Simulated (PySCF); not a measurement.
CH3, charge +1, singlet, at a GFN2-xTB geometry (a state made from the parent by changing its charge); PySCF with DF-TPSS/6-311++G**.

The PySCF input:
```python
from pyscf import gto, scf, dft
import numpy

mol = gto.M(
    atom='''
C     0.00000000    0.00000000    0.00000000
H    -0.02919909    1.10223453   -0.00753304
H     0.96917603   -0.52580274    0.00772045
H    -0.93997694   -0.57643180   -0.00018741
''',
    basis='6-311++g**',
    charge=1,
    verbose=4,
)
print('smallest overlap eigenvalue', numpy.linalg.eigvalsh(mol.intor('int1e_ovlp'))[0])

mf = dft.RKS(mol)
mf.xc = 'tpss'
mf = mf.density_fit(auxbasis='def2-universal-jkfit')
mf = scf.addons.remove_linear_dep_(mf, threshold=1e-2, lindep=1e-2)
mf.kernel()
```

Output, abridged:

```
PySCF version 2.14.0

[INPUT] verbose = 4
[INPUT] num. atoms = 4
[INPUT] num. electrons = 8
[INPUT] charge = 1
[INPUT] spin (= nelec alpha-beta = 2S) = 0
[INPUT] symmetry False subgroup None
[INPUT] Mole.unit = angstrom
[INPUT] Symbol           X                Y                Z      unit          X                Y                Z       unit  Magmom
[...]
nuclear repulsion = 9.46971430626837
number of shells = 25
number of NR pGTOs = 62
number of NR cGTOs = 43
basis = 6-311++g**
ecp = {}
input.py:20: DeprecationWarning: remove_linear_dep_ is deprecated and will be removed in a future release. Linear dependency handling is now built into the SCF procedure by default. Linear dependency removal can be controlled using the following settings:
  pyscf.scf.hf.remove_overlap_zero_eigenvalue = True
  pyscf.scf.hf.overlap_zero_eigenvalue_threshold = 1e-6

  mf = scf.addons.remove_linear_dep_(mf, threshold=1e-2, lindep=1e-2)
smallest overlap eigenvalue 0.004352435900766127
Applying remove_linear_dep_ on SCF object.
Using canonical orthogonalization with threshold 0.01

******** <class 'pyscf.df.df_jk.DFRKS'> ********
method = DFRKS
initial guess = minao
damping factor = 0
level_shift factor = 0
DIIS = <class 'pyscf.scf.diis.CDIIS'>
diis_start_cycle = 1
diis_space = 8
diis_damp = 0
SCF conv_tol = 1e-09
SCF conv_tol_grad = None
SCF max_cycles = 50
direct_scf = False
XC library pyscf.dft.libxc version 7.1.2
    S. Lehtola, C. Steigemann, M. J. T. Oliveira, and M. A. L. Marques,  SoftwareX 7, 1–5 (2018)
XC functionals = tpss
    J. Tao, J. P. Perdew, V. N. Staroverov, and G. E. Scuseria,  Phys. Rev. Lett. 91, 146401 (2003)
    J. P. Perdew, J. Tao, V. N. Staroverov, and G. E. Scuseria,  J. Chem. Phys. 120, 6898 (2004)
    J. Tao, J. P. Perdew, V. N. Staroverov, and G. E. Scuseria,  Phys. Rev. Lett. 91, 146401 (2003)
    J. P. Perdew, J. Tao, V. N. Staroverov, and G. E. Scuseria,  J. Chem. Phys. 120, 6898 (2004)
radial grids:
    Treutler-Ahlrichs [JCP 102, 346 (1995); DOI:10.1063/1.469408] (M4) radial grids

becke partition: Becke, JCP 88, 2547 (1988); DOI:10.1063/1.454033
pruning grids: <function nwchem_prune>
grids dens level: 3
symmetrized grids: False
atomic radii adjust function: <function treutler_atomic_radii_adjust>
small_rho_cutoff = 0
Set gradient conv threshold to 3.16228e-05
Initial guess from minao.
tot grids = 43544
init E= -39.6544382024898
[...]
cycle= 1 E= -39.4801749315054  delta_E= 0.174  |g|= 0.23  |ddm|= 1.16
[...]
[...]
[...]
cycle= 24 E= -39.4974780724092  delta_E= 2.07e-08  |g|= 0.000334  |ddm|= 0.000158
[...]
cycle= 25 E= -39.4974780695503  delta_E= 2.86e-09  |g|= 0.000339  |ddm|= 0.000109
[...]
cycle= 26 E= -39.4974780664989  delta_E= 3.05e-09  |g|= 0.000353  |ddm|= 0.000136
[...]
cycle= 27 E= -39.4974780629925  delta_E= 3.51e-09  |g|= 0.000365  |ddm|= 0.000137
[...]
cycle= 28 E= -39.4974780463055  delta_E= 1.67e-08  |g|= 0.00045  |ddm|= 0.000213
[...]
cycle= 29 E= -39.4974780713083  delta_E= -2.5e-08  |g|= 0.000332  |ddm|= 0.000151
[...]
cycle= 30 E= -39.4974780632188  delta_E= 8.09e-09  |g|= 0.000368  |ddm|= 0.000163
[...]
cycle= 31 E= -39.4974780954736  delta_E= -3.23e-08  |g|= 0.000167  |ddm|= 0.000209
[...]
cycle= 32 E= -39.4974780956736  delta_E= -2e-10  |g|= 0.000169  |ddm|= 6.89e-05
[...]
cycle= 33 E= -39.4974780897392  delta_E= 5.93e-09  |g|= 0.000218  |ddm|= 7.57e-05
[...]
cycle= 34 E= -39.4974780683284  delta_E= 2.14e-08  |g|= 0.000345  |ddm|= 0.000166
[...]
cycle= 35 E= -39.4974780821017  delta_E= -1.38e-08  |g|= 0.000267  |ddm|= 0.000189
[...]
cycle= 36 E= -39.4974780733325  delta_E= 8.77e-09  |g|= 0.000313  |ddm|= 0.00018
[...]
cycle= 37 E= -39.4974780677925  delta_E= 5.54e-09  |g|= 0.000365  |ddm|= 0.000205
[...]
cycle= 38 E= -39.497478087482  delta_E= -1.97e-08  |g|= 0.000233  |ddm|= 0.000158
[...]
cycle= 39 E= -39.4974780836751  delta_E= 3.81e-09  |g|= 0.000243  |ddm|= 0.000156
[...]
cycle= 40 E= -39.497478079176  delta_E= 4.5e-09  |g|= 0.000285  |ddm|= 0.000149
[...]
cycle= 41 E= -39.4974780946796  delta_E= -1.55e-08  |g|= 0.000171  |ddm|= 0.000158
[...]
cycle= 42 E= -39.4974780846578  delta_E= 1e-08  |g|= 0.000252  |ddm|= 7.86e-05
[...]
cycle= 43 E= -39.4974780816089  delta_E= 3.05e-09  |g|= 0.000271  |ddm|= 0.000123
[...]
cycle= 44 E= -39.4974780783293  delta_E= 3.28e-09  |g|= 0.000291  |ddm|= 0.000142
[...]
cycle= 45 E= -39.4974780793196  delta_E= -9.9e-10  |g|= 0.000281  |ddm|= 9.11e-05
[...]
cycle= 46 E= -39.4974780935613  delta_E= -1.42e-08  |g|= 0.000195  |ddm|= 0.000142
[...]
cycle= 47 E= -39.4974780928937  delta_E= 6.68e-10  |g|= 0.000188  |ddm|= 0.00014
[...]
cycle= 48 E= -39.497478087478  delta_E= 5.42e-09  |g|= 0.000221  |ddm|= 0.00018
[...]
cycle= 49 E= -39.4974780856885  delta_E= 1.79e-09  |g|= 0.000249  |ddm|= 0.000109
[...]
cycle= 50 E= -39.4974780864273  delta_E= -7.39e-10  |g|= 0.000244  |ddm|= 2.14e-05
SCF not converged.
SCF energy = -39.4974780864273
```

Convergence was not reached.
